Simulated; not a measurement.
Rn, configuration [Rn]. Method: scalar-relativistic Kohn-Sham, PBE, spin-polarised, spherical densities, point nucleus; computed with a radial shooting solver on a logarithmic mesh with Libxc functionals.

Normalised radial functions P(r) = r R(r), r in bohr:

r              6s
0.001965   0.0695
0.002663   0.0814
0.003581   0.0922
0.004853   0.1000
0.006577   0.1009
0.008913   0.0897
0.01208    0.0610
0.01637    0.0110
0.02219   -0.0567
0.03007   -0.1240
0.04075   -0.1546
0.05523   -0.1050
0.07426    0.0308
0.1006     0.1849
0.1364     0.1960
0.1848    -0.0234
0.2505    -0.2810
0.3395    -0.2135
0.4601     0.2031
0.6236     0.4611
0.8452     0.1377
1.145     -0.5029
1.552     -0.8594
2.087     -0.7418
2.829     -0.3997
3.834     -0.1355
5.195     -0.0273
7.041     -0.0028

6s: eigenvalue -21.879 eV, 5 radial nodes at r = 0.0173, 0.0702, 0.180, 0.402, 0.905 bohr, <r> = 1.86 bohr, 90 % of the charge inside 2.69 bohr.

Time and hardware: the calculation behind this took 0.32 s on one thread (processor not recorded).
